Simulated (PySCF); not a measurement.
`C=C[C@@]([SeH])(C#N)CF`, C$_{5}$H$_{6}$FNSe

Cartesian coordinates in Å; atom numbers follow the order of the lines, from 1:
```xyz
14

C     1.9287   -0.7683    0.1221
C     0.6167   -0.8971    0.0164
C    -0.3516    0.2390    0.0387
Se   -1.3583    0.2136    1.8328
C     0.2765    1.5315   -0.0359
N     0.7695    2.5621   -0.0849
C    -1.4468    0.0947   -1.0179
F    -2.5218    0.8706   -0.6725
H     2.4028    0.1952    0.2129
H     2.5767   -1.6275    0.1129
H     0.1556   -1.8726   -0.0699
H    -0.1424   -0.0264    2.5919
H    -1.8034   -0.9404   -1.0644
H    -1.1031    0.4250   -2.0045
```

Computed, not measured: PySCF, GIAO BP86/ANO-RCC-VDZP magnetisability, rotational g tensor and spin-rotation constants, non-relativistic, gas phase. Geometry: GFN2-xTB.

The calculation is non-relativistic, which matters for the atoms heavier than Zn.

Give the nuclear spin-rotation constants along the inertial axes (H = +C I·J) beside the isotropic shieldings.

Rotational constants 1.5632, 1.1846, 0.9904 GHz. A star marks the isotopologue with that one atom substituted, in its own axes.
| atom | isotope | Caa (kHz) | Cbb (kHz) | Ccc (kHz) | mean (kHz) | σ (ppm) |
| --- | --- | --- | --- | --- | --- | --- |
| N6 | 14N | 0.280 | 0.226 | 0.092 | 0.200 | -24.3 |
| F8 | 19F | 0.924 | 0.235 | 0.589 | 0.583 | 391.9 |
| H9 | 1H | -0.116 | -0.123 | 0.062 | -0.059 | 25.5 |
| H10 | 1H | -0.099 | -0.033 | -0.037 | -0.056 | 26.2 |
| H11 | 1H | -0.145 | -0.122 | 0.077 | -0.064 | 25.5 |
| H12 | 1H | -0.145 | 0.018 | -0.120 | -0.083 | 28.8 |
| H13 | 1H | -0.153 | -0.111 | 0.043 | -0.074 | 27.1 |
| H14 | 1H | -0.024 | -0.023 | -0.108 | -0.052 | 26.8 |
| C1 | 13C* | 0.408 | 0.270 | 0.378 | 0.352 | 69.9 |
| C2 | 13C* | 0.397 | 0.314 | 0.434 | 0.382 | 52.1 |
| C3 | 13C* | 0.284 | 0.215 | 0.236 | 0.245 | 129.5 |
| Se4 | 77Se* | 3.095 | 2.628 | 2.162 | 2.628 | 1281.6 |
| C5 | 13C* | 0.547 | 0.492 | 0.100 | 0.380 | 72.5 |
| C7 | 13C* | 0.366 | 0.308 | 0.259 | 0.311 | 95.1 |

For the geometry as given, no vibrational averaging.

Timing: the PySCF run behind this (14 atoms in its input) took 99 s (wall time) on one thread of Intel Xeon 6975P-C, with a peak memory of 0.65 GiB. The host was shared with other jobs, which can slow a run.
